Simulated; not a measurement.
Reaction (cleavage of the Si–Ge bond): `[OH][GeH2][SiH2]S` + CH₃OH → `CO[SiH2]S` + `[OH][GeH3]`

Calculated with an electronic-structure code (gas phase, PBE0-D4/def2-TZVP geometries, no zero-point term in ΔE). CCSD(T)/CBS adds triple-zeta CCSD(T) − MP2 to the extrapolated MP2 energy (def2 sets, frozen cores). This one scheme is used for every species. DFT in def2-TZVPP. B3LYP here is the variant with VWN-RPA as its local correlation; programs differ in this. For Ge outer-core shells are correlated without core-valence functions, which leaves a few kJ/mol of doubt a bond. Scalar relativity is left out up to krypton. Each species was taken in one conformer, which may not be the lowest.

```csv
level,ΔE (kJ/mol),difference from CCSD(T)/CBS
PBE0-D4,-64.6,12.8
ωB97X-V,-79.5,-2.1
B2PLYP,-84.4,-7.0
PBE,-61.6,15.8
r2SCAN,-76.7,0.7
PBE0,-67.2,10.2
B3LYP,-81.7,-4.3
HF/def2-TZVPP,-104.2,-26.8
CCSD(T)/def2-TZVPP,-80.2,-2.8
HF/def2-QZVPP,-107.0,-29.6
CCSD(T)/CBS,-77.4,0
```

Largest T1 diagnostic among the species: 0.012.

In def2-TZVPP, CCSD(T) changes the Hartree–Fock value by +24.1 kJ/mol (the triples alone add +2.9 kJ/mol) and MP2 changes it by +20.1 kJ/mol. The D4 term adds +4.6 kJ/mol with B3LYP and +2.6 kJ/mol with PBE0; it sums over pairs of atoms, weighted by their polarisabilities, and B3LYP, whose exchange is more repulsive, gets the larger term.

CCSD(T)/CBS has its own doubt, a few kJ/mol and more with outer-core shells, so smaller differences from it don't rank the levels.

Wall-clock times of runs on species here (6 to 10 atoms): PBE0-D4/def2-TZVPP single point (4 runs), 0.4 to 3.6 s each on 2 to 4 threads; PBE0-D4/def2-TZVP vibrational analysis (3 runs), 11 to 42 s each on 2 to 4 threads, plus one NVIDIA H100 GPU for one of the runs. They ran on various AMD EPYC and Intel Xeon processors (where recorded). Some hosts and some GPUs were shared with other jobs. The program was a development build.
